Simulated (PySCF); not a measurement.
Al(F)(Me)2(SH2) (C₂H₈AlFS), SMILES S.[CH3][Al]([F])[CH3] (of its parts, which are bonded in the computed structure), neutral, multiplicity 1.

Geometry optimised at ωB97X-D3(BJ)/def2-SVP. The structure was generated by enumeration; whether it is a known compound was not checked.

Two levels are set side by side: PBE/def2-TZVP (PySCF) and HF/def2-TZVP (PySCF). Same geometry, gas phase. Differences are taken from unrounded values.

```
quantity                         HF
---------------------------  ------
orbital gap (eV)              13.19
highest occupied level (eV)  -10.54
lowest empty level (eV)        2.66
dipole moment (D)              3.19
mean polarisability (bohr³)    64.4
```

Question: What does PBE give, and how far is it from HF? (The exact figures need the calculation; the answer reports its results.)

Answer: 
```tsv
quantity	PBE	PBE minus HF
orbital gap (eV)	4.56	-8.63
highest occupied level (eV)	-6.11	4.43
lowest empty level (eV)	-1.55	-4.20
dipole moment (D)	3.03	-0.15
mean polarisability (bohr³)	73.1	8.6
```

PBE's occupied levels lie high since its potential decays too fast outside the molecule; exact exchange lowers them and widens the gap. Loosely held outer electrons make PBE densities more polarisable. Differences between two approximate levels are no errors against the true value.

Rough cost on one machine, each run with all the roots and properties that it gave: HF against PBE about 1/3.
